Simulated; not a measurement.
One start relaxed at several levels (unnamed code in def2-TZVP; the program runs unrestricted): neopentasilane, multiplicity 3.

```xyz
17

Si    -0.3965    -0.8871    -2.1295
Si     0.0257     0.0157    -0.0145
Si    -0.0027     2.3342    -0.1091
Si    -1.6515    -0.7114     1.4745
Si     2.0812    -0.7479     0.7808
H     -1.7038    -0.4209    -2.6613
H     -0.4252    -2.3402    -2.1370
H      0.5858    -0.5045    -3.1072
H      0.2782     2.9529     1.2033
H     -1.3185     2.8949    -0.5836
H      1.0196     2.8375    -1.0326
H     -3.0204    -0.2647     1.0458
H     -1.7481    -2.1864     1.5604
H     -1.4987    -0.1985     2.8398
H      2.1572    -2.2340     0.8956
H      3.2129    -0.3030    -0.1061
H      2.4049    -0.2365     2.0806
```
Charge 0, spin multiplicity 3.

Bonds are judged by distance (1.2 times the sum of covalent radii, 1.32 for bridging hydrogen, 1.5 where pieces are held stiffly; atoms across a flat four-ring of two O, N, S or halogen bridges, and doubly bridged s-block atoms, are not joined).

The multiplicity alone is fixed; the levels may sit in different spatial states.

```csv
level,first stationary point,lowering from it (kcal/mol),final structure,point group,Si–Si bonds (Å),Si–H bonds (Å),lowest mode (cm⁻¹),"rough cost (core-s, shared machine)"
PBE,very flat minimum (lowest mode 16 cm⁻¹; its symmetry is not resolved),0.0,"separated H9Si4 + H3Si (closest contact H···H 3.6 Å), [SiH3].[SiH3][Si]([SiH3])[SiH3]",Cs,2.336,1.496 to 1.500,16,2000
r2SCAN,very flat minimum (lowest mode 20 cm⁻¹; its symmetry is not resolved),0.0,"separated H9Si4 + H3Si (closest contact H···H 3.4 Å), [SiH3].[SiH3][Si]([SiH3])[SiH3]",Cs,2.326,1.485 to 1.489,20,4000
B3LYP (VWN5),"no bound minimum reached, the pieces drift apart",0.0,"separated H9Si4 + H3Si (closest contact H···H 7.7 Å), [SiH3].[SiH3][Si]([SiH3])[SiH3]",Cs,2.341,1.483 to 1.487,-,5000
PBE0,very flat minimum (lowest mode 15 cm⁻¹; its symmetry is not resolved),0.0,"separated H9Si4 + H3Si (closest contact H···H 3.6 Å), [SiH3].[SiH3][Si]([SiH3])[SiH3]",Cs,2.327,1.486 to 1.490,15,4000
```

At the end point <S²> = 2.01. Which piece holds the spin is not read from the run. Distances between the pieces and their soft modes are only loosely converged.
PBE: At this level the state lies 69.2 kcal/mol above the end found at multiplicity 1.
r2SCAN: At this level the state lies 67.5 kcal/mol above the end found at multiplicity 1.
B3LYP (VWN5): At this level the state lies 66.9 kcal/mol above the end found at multiplicity 1.
PBE0: At this level the state lies 70.1 kcal/mol above the end found at multiplicity 1.
